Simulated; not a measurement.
The numbers below are computed, except where a source is named.
All-electron atom: Co2+ in [Ar] 3d7.

Level of theory: scalar-relativistic Kohn-Sham, LDA (Slater exchange, Perdew-Wang correlation), spin-polarised, spherical densities, point nucleus; open shells are filled with parallel spins first (a radial shooting solver on a logarithmic mesh with Libxc functionals).

Energy parts (hartree):
part                       energy
total                 -1389.88750
kinetic                1407.24092
electron-nucleus      -3314.83394
Hartree                 574.27944
exchange-correlation    -56.57391

Orbitals (lengths in bohr, moments of r in powers of bohr):
| orbital | occ. | eigenvalue (hartree) | <r^4> |
|---|---|---|---|
| 1s up | 1 | -279.1392 | 0.00004665 |
| 1s down | 1 | -279.1387 | 0.00004665 |
| 2s up | 1 | -33.67737 | 0.01046 |
| 2s down | 1 | -33.61676 | 0.01041 |
| 2p up | 3 | -28.98151 | 0.007903 |
| 2p down | 3 | -28.93481 | 0.007854 |
| 3s up | 1 | -4.49612 | 0.7841 |
| 3s down | 1 | -4.37731 | 0.7970 |
| 3p up | 3 | -3.15943 | 1.087 |
| 3p down | 3 | -3.04368 | 1.119 |
| 3d up | 5 | -1.04995 | 4.304 |
| 3d down | 2 | -0.94476 | 5.220 |

The highest occupied level is 3d down at -25.708 eV. Spin moment in Bohr magnetons: 3. Summed over all electrons, <r^2> = 16.10 bohr^2, which gives a Langevin (diamagnetic) susceptibility term of -12.7 x 10^-6 cm^3/mol. The density falls to 0.001 e/bohr^3 at r = 3.00 bohr. For comparison, the ionisation energy in NIST's Atomic Spectra Database is 33.5 eV (semi-empirical). In exact Kohn-Sham theory the highest level is minus the ionisation energy, but local and semilocal functionals leave it too shallow, through self-interaction and a potential that decays too fast; potentials with the right tail come closer.

Time and hardware: the calculation behind this needed 0.15 s on one thread (processor not recorded).
